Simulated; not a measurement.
Relaxation of GaH(SiH3)2 (start shape: trigonal planar; pre-relaxed with PBE/def2-TZVP). Method: frozen-core MP2/def2-TZVP, restricted as run.

Input:
```yaml
crystal:
  periodic: [false, false, false]
  atoms:
    - { symbol: Ga, position_ang: [0.928716, 0.0, 0.023756] }
    - { symbol: H, position_ang: [2.512861, 0.0, -0.079776] }
    - { symbol: Si, position_ang: [-0.234615, 2.130398, 0.033306] }
    - { symbol: H, position_ang: [-0.45631, 2.545339, -1.393427] }
    - { symbol: H, position_ang: [-1.579333, 2.05629, 0.689409] }
    - { symbol: H, position_ang: [0.54942, 3.220448, 0.698823] }
    - { symbol: Si, position_ang: [-0.234615, -2.130398, 0.033306] }
    - { symbol: H, position_ang: [-0.45631, -2.545339, -1.393427] }
    - { symbol: H, position_ang: [0.54942, -3.220448, 0.698823] }
    - { symbol: H, position_ang: [-1.579333, -2.05629, 0.689409] }
basis:
  gaussian: { orbitals: def2-TZVP }
correlation:
  method: mp2
scf:
  omitted_lower_state_checks: [cluster_reference, increment]
magnetization:
  spin_polarized: false
relax:
  f_tol: 0.004
  max_steps: 150
  escape_saddle: false
```

Output:

```
[...]
reference -68169.69122416 eV, -2505.1899454115 hartree; 14, 14 occupied and 131, 131 virtual orbitals, 1212 factors
densities: 0.63 GiB planned
second order -12.67259411 eV of doubles, -0.00000000 eV of singles
the calculation of the forces begins
relax step  15: F+E_penalty+E_count = -68182.36381827 eV  Δ(F+E_penalty+E_count) = -3.380e-5 eV  max|allowed force component| = 1.111e-2 eV/Å  Δτ_max = 0.0213 Å  (54 SCF iters, accepted)
these checks for a lower state are left out or cut short: starts, cluster_reference, orbital_swaps, neighbouring_geometries, increment
integrals: 0.20 GiB planned
1212 factors; integrals over basis functions are off by at most 3.5e-4 eV
mean field: 0.72 GiB planned
mean field -68169.69153026 eV, -2505.1899566606 hartree, gradient 2.4e-6 eV, S^2 0.000000; 0 other end points of the search recorded, 0 dependent functions left out
19 core orbitals not correlated
reference -68169.69153026 eV, -2505.1899566606 hartree; 14, 14 occupied and 131, 131 virtual orbitals, 1212 factors
densities: 0.63 GiB planned
second order -12.67231038 eV of doubles, -0.00000000 eV of singles
the calculation of the forces begins
relax step  16: F+E_penalty+E_count = -68182.36384064 eV  Δ(F+E_penalty+E_count) = -2.237e-5 eV  max|allowed force component| = 1.271e-2 eV/Å  Δτ_max = 0.0249 Å  (55 SCF iters, accepted)
these checks for a lower state are left out or cut short: starts, cluster_reference, orbital_swaps, neighbouring_geometries, increment
integrals: 0.20 GiB planned
1212 factors; integrals over basis functions are off by at most 3.5e-4 eV
mean field: 0.72 GiB planned
mean field -68169.69175998 eV, -2505.1899651025 hartree, gradient 2.4e-6 eV, S^2 0.000000; 0 other end points of the search recorded, 0 dependent functions left out
19 core orbitals not correlated
reference -68169.69175998 eV, -2505.1899651025 hartree; 14, 14 occupied and 131, 131 virtual orbitals, 1212 factors
densities: 0.63 GiB planned
second order -12.67210036 eV of doubles, -0.00000000 eV of singles
the calculation of the forces begins
relax step  17: F+E_penalty+E_count = -68182.36386034 eV  Δ(F+E_penalty+E_count) = -1.969e-5 eV  max|allowed force component| = 1.567e-2 eV/Å  Δτ_max = 0.0339 Å  (55 SCF iters, accepted)
these checks for a lower state are left out or cut short: starts, cluster_reference, orbital_swaps, neighbouring_geometries, increment
integrals: 0.20 GiB planned
1212 factors; integrals over basis functions are off by at most 3.5e-4 eV
mean field: 0.72 GiB planned
mean field evaluation 192: about -68169.6918 eV, gradient 2.5e-5 eV
mean field -68169.69178578 eV, -2505.1899660508 hartree, gradient 1.4e-6 eV, S^2 0.000000; 0 other end points of the search recorded, 0 dependent functions left out
19 core orbitals not correlated
reference -68169.69178578 eV, -2505.1899660508 hartree; 14, 14 occupied and 131, 131 virtual orbitals, 1212 factors
densities: 0.63 GiB planned
second order -12.67208523 eV of doubles, -0.00000000 eV of singles
the calculation of the forces begins
relax step  18: F+E_penalty+E_count = -68182.36387102 eV  Δ(F+E_penalty+E_count) = -1.068e-5 eV  max|allowed force component| = 1.870e-2 eV/Å  Δτ_max = 0.0216 Å  (44 SCF iters, accepted)
these checks for a lower state are left out or cut short: starts, cluster_reference, orbital_swaps, neighbouring_geometries, increment
integrals: 0.20 GiB planned
1212 factors; integrals over basis functions are off by at most 3.5e-4 eV
mean field: 0.72 GiB planned
mean field -68169.69159385 eV, -2505.1899589973 hartree, gradient 3.2e-6 eV, S^2 0.000000; 0 other end points of the search recorded, 0 dependent functions left out
19 core orbitals not correlated
reference -68169.69159385 eV, -2505.1899589973 hartree; 14, 14 occupied and 131, 131 virtual orbitals, 1212 factors
densities: 0.63 GiB planned
second order -12.67230221 eV of doubles, -0.00000000 eV of singles
the calculation of the forces begins
relax step  19: F+E_penalty+E_count = -68182.36389606 eV  Δ(F+E_penalty+E_count) = -2.504e-5 eV  max|allowed force component| = 1.383e-2 eV/Å  Δτ_max = 0.0017 Å  (38 SCF iters, accepted)
these checks for a lower state are left out or cut short: starts, cluster_reference, orbital_swaps, neighbouring_geometries, increment
integrals: 0.20 GiB planned
1212 factors; integrals over basis functions are off by at most 3.5e-4 eV
mean field: 0.72 GiB planned
mean field -68169.69153049 eV, -2505.1899566690 hartree, gradient 3.8e-6 eV, S^2 0.000000; 0 other end points of the search recorded, 0 dependent functions left out
19 core orbitals not correlated
reference -68169.69153049 eV, -2505.1899566690 hartree; 14, 14 occupied and 131, 131 virtual orbitals, 1212 factors
densities: 0.63 GiB planned
second order -12.67239588 eV of doubles, -0.00000000 eV of singles
the calculation of the forces begins
relax step  20: F+E_penalty+E_count = -68182.36392637 eV  Δ(F+E_penalty+E_count) = -3.031e-5 eV  max|allowed force component| = 1.601e-3 eV/Å  Δτ_max = 0.0025 Å  (38 SCF iters, accepted)
these checks for a lower state are left out or cut short: starts, cluster_reference, orbital_swaps, neighbouring_geometries, increment
integrals: 0.20 GiB planned
1212 factors; integrals over basis functions are off by at most 3.5e-4 eV
mean field: 0.72 GiB planned
mean field evaluation 224: about -68169.6916 eV, gradient 2.4e-6 eV
mean field -68169.69164407 eV, -2505.1899608428 hartree, gradient 2.4e-6 eV, S^2 0.000000; 0 other end points of the search recorded, 0 dependent functions left out
19 core orbitals not correlated
reference -68169.69164407 eV, -2505.1899608428 hartree; 14, 14 occupied and 131, 131 virtual orbitals, 1212 factors
densities: 0.63 GiB planned
second order -12.67230583 eV of doubles, -0.00000000 eV of singles
the calculation of the forces begins
relax step  21: F+E_penalty+E_count = -68182.36394990 eV  Δ(F+E_penalty+E_count) = -2.352e-5 eV  max|allowed force component| = 2.000e-3 eV/Å  Δτ_max = 0.0254 Å  (54 SCF iters, accepted)
these checks for a lower state are left out or cut short: cluster_reference, increment
integrals: 0.20 GiB planned
1212 factors; integrals over basis functions are off by at most 3.5e-4 eV
mean field: 0.72 GiB planned
mean field -68169.69164407 eV, -2505.1899608428 hartree, gradient 2.4e-6 eV, S^2 0.000000; 1 other end points of the search recorded, 0 dependent functions left out
19 core orbitals not correlated
reference -68169.69164407 eV, -2505.1899608428 hartree; 14, 14 occupied and 131, 131 virtual orbitals, 1212 factors
densities: 0.63 GiB planned
second order -12.67230583 eV of doubles, -0.00000000 eV of singles
the calculation of the forces begins
Total energy: -68182.36394990 eV, -2505.6556594925 hartree
Atom 0 at     0.897430     0.000000    -0.079765 Å, force     0.000513     0.000000    -0.001326 eV/Å
Atom 1 at     2.445609     0.000000    -0.315605 Å, force    -0.002000     0.000000     0.000490 eV/Å
Atom 2 at    -0.235902     2.128860     0.045901 Å, force     0.000064     0.001372     0.000332 eV/Å
Atom 3 at    -0.358152     2.687169    -1.324145 Å, force     0.000219    -0.000478     0.001347 eV/Å
Atom 4 at    -1.600212     2.012944     0.610726 Å, force     0.001400    -0.000076    -0.000596 eV/Å
Atom 5 at     0.522698     3.103617     0.865303 Å, force    -0.000939    -0.001011    -0.000665 eV/Å
Atom 6 at    -0.235902    -2.128860     0.045901 Å, force     0.000064    -0.001372     0.000332 eV/Å
Atom 7 at    -0.358152    -2.687169    -1.324145 Å, force     0.000219     0.000478     0.001347 eV/Å
Atom 8 at     0.522698    -3.103617     0.865303 Å, force    -0.000939     0.001011    -0.000665 eV/Å
Atom 9 at    -1.600212    -2.012944     0.610726 Å, force     0.001400     0.000076    -0.000596 eV/Å
Dipole moment:     0.022485    -0.000000     0.021867 e Å
Checks for a lower state left out: cluster_reference, increment
```

Vibrations at the relaxed geometry, end of the output:

```
Atom 2 at    -0.235902     2.128860     0.045901 Å, force     0.000064     0.001373     0.000331 eV/Å
Atom 3 at    -0.358152     2.687169    -1.324145 Å, force     0.000219    -0.000478     0.001348 eV/Å
Atom 4 at    -1.600213     2.012944     0.610726 Å, force     0.001400    -0.000076    -0.000596 eV/Å
Atom 5 at     0.522698     3.103617     0.865304 Å, force    -0.000940    -0.001011    -0.000665 eV/Å
Atom 6 at    -0.235902    -2.128860     0.045901 Å, force     0.000064    -0.001373     0.000331 eV/Å
Atom 7 at    -0.358152    -2.687169    -1.324145 Å, force     0.000219     0.000478     0.001348 eV/Å
Atom 8 at     0.522698    -3.103617     0.865304 Å, force    -0.000940     0.001011    -0.000665 eV/Å
Atom 9 at    -1.600213    -2.012944     0.610726 Å, force     0.001400     0.000076    -0.000596 eV/Å
Dipole moment:     0.022485    -0.000000     0.021867 e Å
Vibrations: -17.69 18.43 82.83 304.61 335.09 360.77 403.62 417.10 513.58 527.47 636.74 880.67 907.75 962.05 965.14 973.11 975.41 1992.55 2256.81 2259.60 2271.49 2272.66 2279.07 2281.32 cm⁻¹, zero-point energy 1.542232 eV
Checks for a lower state left out: cluster_reference, increment
```

Outcome: the intended bonds are there, in a shape that is trigonal planar; not proven a minimum (small imaginary modes left: 18i cm⁻¹). Bonds are judged by distance (1.2 times the sum of covalent radii, 1.32 for bridging hydrogen, 1.5 where pieces are held stiffly; atoms across a flat four-ring of two O, N, S or halogen bridges, and doubly bridged s-block atoms, are not joined).
